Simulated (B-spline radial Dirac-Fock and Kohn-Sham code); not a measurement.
# Diagram lines of Bh⁶⁴⁺

System: Bh⁶⁴⁺ in the configuration [Kr] 4d7 (predicted ground configuration).

Input file task.json (cfg lists n, l and occupation; rrms is the nuclear radius in fm):

```json
{"items": [{
  "Z": 107,
  "q": 64,
  "cfg": [[1, 0, 2], [2, 0, 2], [2, 1, 6], [3, 0, 2], [3, 1, 6], [3, 2, 10], [4, 0, 2], [4, 1, 6], [4, 2, 7]],
  "A": 270,
  "rrms": 5.9733,
  "do": ["binding"]
}]}
```

Launch: `python xray_run.py task.json out`

Level of theory: Dirac-Fock energy differences between relaxed states, corrected for Breit and QED terms; a radial atomic solver. A line energy is the difference of two single-hole energies; the list is a selection of electric-dipole transitions between resolved j subshells. Electron correlation is not included.

```tsv
line	energy (keV)	wavelength (Å)
K-N3	167.727	0.073920
K-N2	167.049	0.074220
K-M3	162.470	0.076312
K-M2	160.422	0.077286
K-L3	144.404	0.085859
K-L2	136.115	0.091088
L1-N3	32.653	0.37970
L1-N2	31.976	0.38774
L2-N1	30.712	0.40370
L1-M3	27.396	0.45256
L1-M2	25.349	0.48911
L2-M1	23.837	0.52014
L3-N1	22.423	0.55294
L3-M5	19.132	0.64804
L3-M1	15.548	0.79745
M5-N3	4.1912	2.9582
```

Values without a named source are computed, but for edge energies of neutral atoms, which are taken from tables.
